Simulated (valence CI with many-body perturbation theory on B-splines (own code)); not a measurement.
Values are calculated unless marked as measured or tabulated.
# Mc¹¹⁰⁺: what the settings do

Level of theory: relativistic CI+MBPT: three valence electrons over a frozen Dirac-Fock core [He], a basis of 6 s, 6 p, 5 d, 3 f, 1 g functions for each j, with the one-electron correlation potential Σ1, the two-electron term Σ2, the three-electron term Σ3, Breit, model QED; selected CI, second order for the rest, scaled by the run's own slope (own B-spline code, finite nucleus).

No measured spectrum was set against this ion. As an estimate, large intervals hold to a few tenths of a per cent, small ones and those within an open d or f shell to about a per cent. The start configuration was taken from a lighter ion of the sequence.

The reference run has the lowest level (2s^2 2p1/2) J=1/2 and an ionisation energy of 57654.2 eV. Its largest variational space holds 3101 state functions.

Levels are named by their leading jj configuration (3d3/2^4 stands for four electrons in 3d with j = 3/2), which in mixed levels can hold well under half, so a name can repeat and another be missing. Letters in brackets count levels of one name in rising energy.

Changed runs:
A. size limit of the variational space 10000 → 1500; natural orbitals for correlation on → off; second order for the rest on → off
B. correlating orbitals by l 3 3 3 2 1 → 4 3 2 4 1; orbitals per symmetry with explicit Σ2 and valence Breit (the others get mean screening factors) 5 → 1
C. size limit of the variational space 10000 → 3000; second order for the rest on → off
D. box radius (bohr) 0.52584 → 0.35 (bad on purpose)

Excitation energies of the reference run in eV, and shifts in cm⁻¹:

```
                     Level  Reference       A      B     C        D
        (2s 2p1/2^2) J=1/2        470   +5543  +7130     0     +130
        (2s^2 2p3/2) J=3/2      13332  -18359  -4619  -0.3      +23
(2s 2p1/2 2p3/2) J=3/2 [a]      13595  -20459  -4135  -0.2     +120
    (2s 2p1/2 2p3/2) J=5/2      13626  -21906  -9959  -0.1     +102
(2s 2p1/2 2p3/2) J=3/2 [b]      13789  -16519  -4546  -0.1     +123
    (2s 2p1/2 2p3/2) J=1/2      13796  -17791  -4134  -0.2     +144
     (2p1/2^2 2p3/2) J=3/2      14260   -9957  +5464  +0.4     +233
        (2s 2p3/2^2) J=5/2      26972  -32055  -9149  -0.2     +129
        (2s 2p3/2^2) J=1/2      27189  -25582  -2456  -0.2     +180
        (2s 2p3/2^2) J=3/2      27193  -26579  -5652  -0.2     +149
     (2p1/2 2p3/2^2) J=3/2      27479  -29938  -5362  -0.1     +230
     (2p1/2 2p3/2^2) J=5/2      27487  -28412  -8028     0     +207
    Ionisation energy (eV)    57654.2    -3.7   -1.1     0  +0.0022
```

Time and hardware: 5 timed runs behind this took 2 to 3.6 s of wall time each (median 2.6 s), on one thread of Arm Neoverse V2. The hosts were shared with other jobs, which can slow a run.
